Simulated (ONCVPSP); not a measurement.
# Building the ONCV potential for Mn (PBE, scalar-relativistic).

manganese (Mn), optimised norm-conserving Vanderbilt (ONCV), made with ONCVPSP 4.0.1 (PBE, scalar-relativistic). Core [Ne], reference 3s2 3p6 3d5.5 4s1.5. Waves: 3s+4s: rc 1.30 bohr, ncon 4, nbas 9, qcut 9.1 1/bohr, 2 projectors; 3p: rc 1.25 bohr, ncon 4, nbas 9, qcut 10.7 1/bohr, 2 projectors, debl 0.8 Ha; 3d: rc 1.60 bohr, ncon 5, nbas 10, qcut 8.4 1/bohr, 2 projectors, debl 3.1 Ha. Local part: polynomial inside 1.05 bohr (lpopt 5, dvloc0 0 Ha). Core correction: Teter function, fcfact 2.75, rcfact 1.9.

In the p channel the program set the typed energies aside and used -1.923, 0.250 Ha.

(1) Estimate the cutoffs (Ha) at which the residual kinetic energy of the hardest occupied pseudo-wave falls to 1 and 0.1 mHa per electron.

(2) What does a ghost test show?

(3) Tests: 3s2 3p6 3d5 4s2; 3s2 3p6 3d5 4s1; 3s2 3p6 3d5 4s0; 3s2 3p6 3d6 4s0. Which has the largest error in its energy relative to the reference configuration, and how large is it?

Answers

(1) 34 Ha and 105 Ha.

(2) No bound ghost flagged; no localised positive-energy state flagged.

(3) 3s2 3p6 3d6 4s0, with +13 meV (all-electron minus pseudo) on +7.30 eV.

Cost: the ONCVPSP run behind this took 6 s (wall time) on one thread (processor not recorded).
